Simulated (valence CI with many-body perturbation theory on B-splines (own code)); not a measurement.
The numbers below are computed, except where a source is named.
**Ladder of approximations for Sg¹⁰⁰⁺**

Level of theory: valence CI with perturbative core correlation (CI+MBPT): four valence electrons over a frozen Dirac-Fock core [He], radial functions for each j: 11 s, 11 p, 9 d, 7 f, 5 g, 2 h, 1 i, with the one-electron correlation potential Σ1, the two-electron term Σ2, the three-electron term Σ3, Breit, model QED; selected CI, second order for the rest (own B-spline code, finite nucleus).

The last digits are not significant, and no measured levels were compared; by estimate large intervals hold to a few tenths of a per cent, small ones and those within an open d or f shell to about a per cent. Among the levels kept, up to 270 cm⁻¹ of a level comes from second order outside the variational space, and about a tenth of that is noise between levels of different J, which matters for small intervals.

Each rung adds one term. CI alone is the Dirac-Coulomb CI over the frozen core; QED comes last and gives the full result, which names the levels. Energies are above (2s^2 2p1/2^2) J=0 on the same rung, in Ry.

Levels are named by their leading jj configuration (3d3/2^4 stands for four electrons in 3d with j = 3/2), which in mixed levels can hold well under half, so a name can repeat and another be missing. Letters in brackets count levels of one name in rising energy.

```
                     Level  CI alone
    (2s^2 2p1/2 2p3/2) J=1     616.1
    (2s^2 2p1/2 2p3/2) J=2     618.8
    (2s 2p1/2^2 2p3/2) J=2     656.9
    (2s 2p1/2^2 2p3/2) J=1     667.0
        (2s^2 2p3/2^2) J=2    1239.9
        (2s^2 2p3/2^2) J=0    1245.9
(2s 2p1/2 2p3/2^2) J=2 [a]    1270.2
    (2s 2p1/2 2p3/2^2) J=3    1276.4
    (2s 2p1/2 2p3/2^2) J=0    1281.4
(2s 2p1/2 2p3/2^2) J=2 [b]    1287.2
(2s 2p1/2 2p3/2^2) J=1 [a]    1285.6
(2s 2p1/2 2p3/2^2) J=1 [b]    1286.2
     (2p1/2^2 2p3/2^2) J=2    1328.2
     (2p1/2^2 2p3/2^2) J=0    1334.3
          (2s 2p3/2^3) J=2    1901.5
          (2s 2p3/2^3) J=1    1911.5
```

Problem. What do these energies become with core correlation, Breit and QED?

Solution. (2s^2 2p1/2 2p3/2) J=1 607.9 (-8.20); (2s^2 2p1/2 2p3/2) J=2 608.7 (-10.05); (2s 2p1/2^2 2p3/2) J=2 648.0 (-8.87); (2s 2p1/2^2 2p3/2) J=1 659.1 (-7.87); (2s^2 2p3/2^2) J=2 1223.7 (-16.25); (2s^2 2p3/2^2) J=0 1231.8 (-14.16); (2s 2p1/2 2p3/2^2) J=2 [a] 1254.0 (-16.18); (2s 2p1/2 2p3/2^2) J=3 1257.0 (-19.44); (2s 2p1/2 2p3/2^2) J=0 1267.2 (-14.28); (2s 2p1/2 2p3/2^2) J=2 [b] 1269.7 (-17.51); (2s 2p1/2 2p3/2^2) J=1 [a] 1269.7 (-15.90); (2s 2p1/2 2p3/2^2) J=1 [b] 1270.3 (-15.92); (2p1/2^2 2p3/2^2) J=2 1312.2 (-16.07); (2p1/2^2 2p3/2^2) J=0 1320.4 (-13.96); (2s 2p3/2^3) J=2 1878.0 (-23.48); (2s 2p3/2^3) J=1 1889.0 (-22.50).

Problem. How does the ionisation energy move along the ladder, and which term matters most?

Solution. CI alone 45103, + Σ1 45104, + Σ2 45104, + Σ3 45104, + Breit 44941, + QED 44926 eV. The largest step is Breit, -162 eV. NIST lists 44900 ± 500 eV (theoretical).

Time and hardware: the calculation behind this took 2.6 min of wall time on one thread of Arm Neoverse V2. The host was shared with other jobs, which can slow a run.
